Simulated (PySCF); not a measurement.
B(Cl)(Me)(NMe2) (C3H9BClN), SMILES B(C)(Cl)N(C)C. Atoms are numbered in the order given.

```xyz
15

B      0.4391     0.3327     0.0000
Cl    -0.5864     1.8173     0.0000
C      2.0078     0.5254     0.0000
H      2.4705     0.0551     0.8852
H      2.4705     0.0551    -0.8852
H      2.2898     1.5871     0.0000
N     -0.1919    -0.9204     0.0000
C     -1.6285    -1.1407     0.0000
C      0.5613    -2.1633     0.0000
H     -1.9347    -1.7186     0.8910
H     -1.9347    -1.7186    -0.8910
H     -2.1639    -0.1855     0.0000
H      0.3176    -2.7718    -0.8902
H      0.3176    -2.7718     0.8902
H      1.6404    -1.9746     0.0000
```

Geometry: B3LYP-D3(BJ)/def2-SVP. One conformer was computed; it need not be the lowest.

Two levels are set side by side: PBE/pcSseg-1 (PySCF) and HF/pcSseg-1 (PySCF). GIAO shifts against BF3 (¹¹B), HCl (³⁵Cl), NH3 (¹⁵N), TMS (¹H), TMS (¹³C) at the same level; non-relativistic, no solvent, atoms listed together averaged. Without spin–orbit terms, shifts of atoms bonded to Cl or Br come out too high at both levels. Differences are taken from unrounded values.

```json
[
 {"quantity": "δ(¹¹B) of B1 (ppm)", "PBE": "26.3"},
 {"quantity": "δ(³⁵Cl) of Cl2 (ppm)", "PBE": "146.4"},
 {"quantity": "δ(¹³C) of C3 (ppm)", "PBE": "7.4"},
 {"quantity": "δ(¹⁵N) of N7 (ppm)", "PBE": "131.6"},
 {"quantity": "δ(¹³C) of C8, C9 (ppm)", "PBE": "43.6"}
]
```

Problem. These are the PBE values. What does HF give? (The exact figures need the calculation; the answer reports its results.)

Solution. 
| quantity | HF | PBE minus HF |
|---|---|---|
| δ(¹¹B) of B1 (ppm) | 30.8 | -4.6 |
| δ(³⁵Cl) of Cl2 (ppm) | 71.8 | 74.6 |
| δ(¹³C) of C3 (ppm) | 8.1 | -0.7 |
| δ(¹⁵N) of N7 (ppm) | 92.7 | 38.9 |
| δ(¹³C) of C8, C9 (ppm) | 38.5 | 5.1 |

Rough cost on one machine, each run with all the roots and properties that it gave: HF against PBE within a factor of 2.
